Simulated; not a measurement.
Reactions of CH$_{5}$F$_{2}$NSi (`N[SiH](F)CF`).

Gas-phase electronic energies from the program, PBE0-D4/def2-TZVP geometries. CCSD(T)/CBS is the MP2 limit (def2-TZVPP, def2-QZVPP) plus CCSD(T) − MP2 in def2-TZVPP, frozen cores. This one scheme is used for every species. Functionals use def2-TZVPP. def2 core potentials past Kr. For Ge, Sn outer-core shells are correlated without core-valence functions, which leaves a few kJ/mol of doubt a bond. Scalar relativity is left out up to krypton. One conformer a species, not always the lowest.

```csv
reaction,HF/CBS(def2) (kcal/mol),PBE-D4 (kcal/mol),B2PLYP (kcal/mol)
`N[SiH](F)CF` + `OCCN[SiH3]` → `OC[SiH](F)CF` + `NCN[SiH3]`,30.8,26.5,29.3
`N[SiH](F)CF` + `N[SiH](N)Cl` → `N[Si@H](F)N[Si@@H](N)Cl` + `CF`,-24.4,-19.8,-21.8
`N[SiH](F)CF` + `C#[C][Sn]([F])([F])[F]` → `C#C[SiH](F)CF` + `[NH2][Sn]([F])([F])[F]`,10.9,7.1,8.8
`N[SiH](F)CF` + `N[SiH](Cl)[GeH3]` → `N[Si@H](Cl)[Si@@H](N)F` + `F[CH2][GeH3]`,10.0,7.8,9.4
```

Question: Give the CCSD(T)/CBS values in the same order. (Estimate.)

Answer: Computed: 29.8, -22.7, 9.2, 9.3 kcal/mol.

Largest T1 diagnostic: 0.015, for `C#[C][Sn]([F])([F])[F]`.

Wall times of runs on species here: PBE0-D4/def2-TZVP vibrational analysis (9 runs), 7.5 s to 4.3 min each. They ran on 2 to 4 threads of various Arm Neoverse and Intel Xeon processors (where recorded). Some shared hosts; development build.
